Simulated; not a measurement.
Coulomb parameter of the 5f shell of the neptunium ion Np3+ in the model configuration [Rn] 5f3 7s1, as a second difference U = [E(n + 0.5) + E(n - 0.5) - 2 E(n)] / (0.5)^2 with all orbitals relaxed. "Bare": the charge of the atom changes with n. "Screened": the 7s shell takes up the change at fixed total charge, which measures U(5f,5f) + U(7s,7s) - 2 U(5f,7s). Method: Dirac Kohn-Sham, PBE, spin-unpolarised, spherical densities, point nucleus; open shells are shared between the two j in proportion to 2j + 1; computed with a radial shooting solver on a logarithmic mesh with Libxc functionals.

| case | configuration | E - E(n) (eV) |
|---|---|---|
| start | [Rn] 5f3 7s1 | 0.000 |
| bare +0.5 | [Rn] 5f3.5 7s1 | -14.435 |
| bare -0.5 | [Rn] 5f2.5 7s1 | 18.007 |
| screened +0.5 | [Rn] 5f3.5 7s0.5 | -3.686 |
| screened -0.5 | [Rn] 5f2.5 7s1.5 | 4.671 |

U(bare) = 14.287 eV, U(screened by 7s) = 3.939 eV.

Time and hardware: 5 timed runs behind this took 0.29 to 0.3 s of wall time each (median 0.29 s), on one thread (processor not recorded).
